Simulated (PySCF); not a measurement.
**Pd(PH3)2(C2F4), C$_{2}$H$_{6}$F$_{4}$P$_{2}$Pd: shieldings with and without spin–orbit coupling**

Cartesian coordinates in Å; atom numbers follow the order of the lines, from 1:
```xyz
15

Pd    0.0245   -0.0348    0.0092
P     2.3535    0.0601   -0.1941
H     3.1618   -1.0147    0.2645
H     3.1497    1.1051    0.3542
H     2.8913    0.1248   -1.5086
P    -0.7678    2.1652   -0.0286
H     0.0054    3.3600    0.0404
H    -1.7035    2.5250    0.9780
H    -1.5592    2.5543   -1.1430
C    -0.5259   -2.0186    0.1664
F    -0.1613   -2.6693    1.2784
F    -0.3375   -2.7948   -0.9082
C    -1.6790   -1.1770    0.2070
F    -2.3561   -1.0611    1.3567
F    -2.5287   -1.2002   -0.8284
```

Calculated values (PySCF 2.14 with density-fitted X2C routines): GIAO shieldings, PBE0/pcSseg-1 (x2c-TZVPall-2c with s functions decontracted on Pd), no solvent, finite nuclei, PBE0-D3(BJ)/def2-SVP geometry.

Equivalent atoms are averaged.

Isotropic shieldings, SFX2C-1e:
| atoms | σ (ppm) |
| --- | --- |
| Pd1 | 1157 |
| F11/F12/F14/F15 | 301.0 |
| C10/C13 | 51.9 |
| H3/H4/H5/H7/H8/H9 | 27.78 |

(1) What does spin–orbit coupling add to each value?

(2) How much does spin–orbit coupling lower the total energy, and what happens to the HOMO–LUMO gap?

## Answers

(1) 
```
            atoms  place against the nearest atom past Zn  spin change  σ, full (ppm)
              Pd1                                  itself         +656           1813
  F11/F12/F14/F15                            2 bonds away         +2.8          303.8
          C10/C13                                  bonded        +10.8           62.7
H3/H4/H5/H7/H8/H9                            2 bonds away        +0.16          27.93
```

Spin change: spin–orbit X2C less spin-free X2C; at a heavy nucleus it also holds the spin-dependent field terms, which shield all compounds of the element alike (a few ppm at F already). Among H and C the largest spin change is at C10/C13 (bonded): shielded by 10.8 ppm, so its chemical shift falls against a spin-free estimate.

(2) With screened-nuclear spin–orbit coupling the energy falls by 13.0 eV, nearly all of it in the cores of the heavy atoms; the gap goes from 5.26 to 5.25 eV.

Time and hardware: of two timed runs behind this (inputs of 15 atoms), the shorter took 98 s of wall time and the longer 5.8 min, on one thread of Intel Xeon 6975P-C. The hosts were shared with other jobs, which can slow a run.
